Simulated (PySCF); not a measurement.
Telling isomers of C₄H₁₇N₃Si₃ apart by NMR

Single conformer, no solvent, relativity neglected, rapidly exchanging positions averaged. PBE0-D3(BJ)/def2-SVP geometry; shielding tensors at PBE0/pcSseg-1 (GIAO); PySCF 2.14.

Chemical shifts δ = σref − σ; TMS for 1H, 13C, all at this level. Where no couplings were computed, multiplicities follow the n + 1 count of equivalent neighbours, and m marks all less simple cases (inequivalent or close neighbours, rings, F or P nearby). Shifts are as computed. Against solution values, carbons near 30 ppm lie about +2 ppm off and those near 130 ppm about +5 ppm. Of 1309 compounds with measured shifts, 239 miss one by over three times the rms of a fit or turn the order of signals round; such compounds aren't used in these exercises. OH and NH positions are gas-phase values without hydrogen bonding to other molecules.

(1) Tabulate the signals of `CC(C)[Si@@H]1N[SiH2]N[Si@@H](C)N1`, `CC(C)(C)[SiH]1N[SiH2]N[SiH2]N1`, `CC(C)[Si@@H]1N[SiH2]N[Si@H](C)N1` and their relative energies.

(2) What is the quickest way to tell CC(C)(C)[SiH]1N[SiH2]N[SiH2]N1 from CC(C)[Si@@H]1N[SiH2]N[Si@H](C)N1?

(3) What is the quickest way to tell CC(C)[Si@@H]1N[SiH2]N[Si@@H](C)N1 from CC(C)(C)[SiH]1N[SiH2]N[SiH2]N1?

(4) What is the quickest way to tell CC(C)[Si@@H]1N[SiH2]N[Si@@H](C)N1 from CC(C)[Si@@H]1N[SiH2]N[Si@H](C)N1?

## Answers

(1) 
```tsv
SMILES	carbon types	δC	δH	E rel. (kcal/mol)
CC(C)[Si@@H]1N[SiH2]N[Si@@H](C)N1	1×CH 3×CH3	19.0, 16.7, 16.7, -1.3	5.41 (m, 1H), 5.29 (m, 1H), 5.26 (m, 1H), 5.15 (m, 1H), 1.10 (d, 3H), 0.96 (d, 3H), 0.52 (br s, 1H), 0.39 (br s, 1H), 0.37 (m, 1H), 0.15 (d, 3H), 0.13 (br s, 1H)	0.3
CC(C)(C)[SiH]1N[SiH2]N[SiH2]N1	1×C 3×CH3	26.4, 16.8	5.39 (m, 2H), 5.27 (m, 2H), 5.00 (s, 1H), 0.89 (s, 9H), 0.53 (br s, 1H), 0.33 (br s, 2H)	12.2
CC(C)[Si@@H]1N[SiH2]N[Si@H](C)N1	1×CH 3×CH3	18.2, 17.0, 16.6, 3.9	5.38 (m, 1H), 5.24 (m, 1H), 4.91 (m, 1H), 4.69 (m, 1H), 1.05 (br s, 1H), 1.01 (d, 3H), 0.92 (d, 3H), 0.77 (br s, 1H), 0.61 (m, 1H), 0.29 (br s, 1H), 0.21 (d, 3H)	0.0
```

Energies are electronic energies at PBE0/pcSseg-1 on these geometries, without zero-point or thermal terms, each for the one conformer computed, which needn't be the lowest.

(2) Count the carbon signals: 2 against 4. The first has a fully substituted sp3 carbon bonded to Si (C) at 16.8 ppm, the second an sp3 CH bonded to Si at 18.2 ppm. Their most deshielded carbons lie at 26.4 and 18.2 ppm.

(3) Count the carbon signals: 4 against 2. The first has an sp3 CH bonded to Si at 19.0 ppm, the second a fully substituted sp3 carbon bonded to Si (C) at 16.8 ppm. Their most deshielded carbons lie at 19.0 and 26.4 ppm.

(4) Both give the same number of carbon signals, with the same numbers of each carbon type, so the positions decide. The first has a methyl carbon bonded to Si (CH3) at -1.3 ppm, the second a methyl carbon bonded to Si (CH3) at 3.9 ppm. Their most deshielded carbons lie at 19.0 and 18.2 ppm.

Timing: 3 timed runs behind this (PBE0/pcSseg-1 NMR shielding; inputs of 27 atoms) took 94 s to 5.1 min of wall time each, on one thread of Arm Neoverse V1 or Intel Xeon at 2.5 GHz. The hosts were shared with other jobs, which can slow a run.
